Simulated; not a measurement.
Question: These are the eigenvalues of the occupied orbitals of an atom or ion with whole-number occupations (hartree). Method: scalar-relativistic Kohn-Sham, PBE, spin-unpolarised, spherical densities, point nucleus; computed with a radial shooting solver on a logarithmic mesh with Libxc functionals.

| orbital | eigenvalue |
|---|---|
| 1s | -3831.360 |
| 2s | -704.4809 |
| 2p | -593.3438 |
| 3s | -175.0936 |
| 3p | -143.8879 |
| 3d | -115.0323 |
| 4s | -43.30399 |
| 4p | -33.09880 |
| 4d | -22.22463 |
| 4f | -10.47202 |
| 5s | -9.36682 |
| 5p | -6.32230 |
| 5d | -2.99855 |
| 6s | -1.73619 |
| 6p | -1.05321 |

Which element is it, and in what charge state? The configuration may be excited.

Answer: Z = 88, radium, charge +2: Ra2+ in [Rn]. The list shows which subshells hold electrons but not how many an open one holds; the 1s level, -3831.4 hartree, gives Z - s = 87.5 by -(Z - s)^2/2, which with screening and relativity narrows Z to a few neighbours, and the depths of the outer levels then fix element, charge and occupations together.

Time and hardware: the calculation behind this needed 0.2 s of wall time on one thread (processor not recorded).
